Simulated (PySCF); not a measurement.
# Two-dimensional NMR puzzle

Compound of formula C$_{6}$H$_{11}$F$_{3}$Si. Correlations simulated from computed shifts and the bond graph:

HSQC (one-bond C–H):
| δH | δC |
| --- | --- |
| 1.09 | 28.5 |

HMBC (two and three bonds, from the bond graph):
| δH | δC |
| --- | --- |
| 4.16 | 173.9, 135.5, 28.5, 19.9 |
| 1.09 | 28.5, 19.9 |

Carbons without hydrogens: δ 173.9, 135.5, 19.9.

PySCF calculation with coordinates at the PBE0-D3(BJ)/def2-SVP level and NMR shieldings at B3LYP/pcSseg-1/GIAO; single conformer, fast rotation and ring inversion assumed for equivalent nuclei, isolated molecule, non-relativistic Hamiltonian.

Chemical shifts δ = σref − σ; ¹H (σ = 31.38 ppm) and ¹³C (σ = 179.24 ppm) vs TMS, all at this level.

Exchangeable hydrogens are left out of these lists.

Question: Assemble the structure.

Answer: SMILES CC(C)(C)[SiH2]C(F)=C(F)F.

Atoms are numbered as in `[CH3:1][C:2]([CH3:3])([CH3:4])[SiH2:5][C:6]([F:7])=[C:8]([F:9])[F:10]`. Hydrogens are named by the atom that carries them.

δC 173.9 is C8, a fully substituted alkene carbon. δC 135.5 is C6, a fully substituted alkene carbon. δC 28.5 is C1/C3/C4, a methyl carbon (δH 1.09). δC 19.9 is C2, a fully substituted sp3 carbon bonded to Si. HMBC from δH 4.16 reaches the proton-free carbons C8, C6, C2. HMBC from δH 1.09 reaches the proton-free carbon C2.

This is the structure that produced the data.

Shifts are as computed. Against solution values, carbons near 30 ppm lie about +2 ppm off and those near 130 ppm about +6 ppm. Of 1313 compounds with measured shifts, 239 miss one by over three times the rms of a fit or turn the order of signals round; such compounds aren't used in these exercises.

The B3LYP/pcSseg-1 NMR shielding run behind this (21 atoms in its input) took 51 s of wall time on one thread of Arm Neoverse V2, with a peak memory of 1.3 GiB. The host was shared, so the time is rough.
